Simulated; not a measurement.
Results of a calculation; reference values are marked as such.
Exchange energies: the exact (Fock) value of the Kohn-Sham orbitals and density-functional approximations, as 100 (|E| - |E exact|)/|E exact|, negative where the magnitude is too small. Species: Fr [Rn] 7s1; N6+ 1s1; Yb+ [Xe] 4f14 6s1; Pb3+ [Xe] 4f14 5d10 6s1; Cd+ [Kr] 4d10 5s1. Level of theory: non-relativistic Kohn-Sham, exchange-only LDA, spin-polarised, spherical densities, point nucleus (a radial shooting solver on a logarithmic mesh with Libxc functionals). Every spin shell is full or empty, so the densities are truly spherical. Functionals are evaluated on that one density, not self-consistently.

exact (hartree): Fr -394.155; N6+ -2.16995; Yb+ -275.533; Pb3+ -358.249; Cd+ -148.492
LDA: Fr -3.70; N6+ -14.21; Yb+ -3.79; Pb3+ -3.77; Cd+ -4.90
B88: Fr +0.02; N6+ -0.83; Yb+ +0.35; Pb3+ +0.05; Cd+ +0.05
revPBE: Fr -0.30; N6+ -0.58; Yb+ +0.02; Pb3+ -0.27; Cd+ -0.26
RPBE: Fr -0.27; N6+ -0.36; Yb+ +0.06; Pb3+ -0.23; Cd+ -0.20
PW91: Fr +0.01; N6+ -1.75; Yb+ +0.33; Pb3+ +0.03; Cd+ +0.02
WC: Fr -0.63; N6+ -4.00; Yb+ -0.39; Pb3+ -0.63; Cd+ -0.85
G96: Fr +0.43; N6+ -0.37; Yb+ +0.73; Pb3+ +0.46; Cd+ +0.37
TPSS: Fr -0.48; N6+ +0.02; Yb+ -0.12; Pb3+ -0.44; Cd+ -0.24
revTPSS: Fr -0.93; N6+ +0.02; Yb+ -0.65; Pb3+ -0.91; Cd+ -0.88
SCAN: Fr +0.01; N6+ +0.03; Yb+ +0.29; Pb3+ +0.05; Cd+ +0.20
r2SCAN: Fr -0.23; N6+ +0.03; Yb+ +0.05; Pb3+ -0.19; Cd+ -0.07
MS2: Fr -0.70; N6+ +0.03; Yb+ -0.40; Pb3+ -0.68; Cd+ -0.55
Tao-Mo: Fr -0.87; N6+ +0.04; Yb+ -0.57; Pb3+ -0.84; Cd+ -0.77
MVS: Fr +0.03; N6+ +0.03; Yb+ +0.25; Pb3+ +0.07; Cd+ +0.09

Run times: 5 timed runs behind this took 0.08 to 0.44 s of wall time each (median 0.41 s), on one thread (processor not recorded).
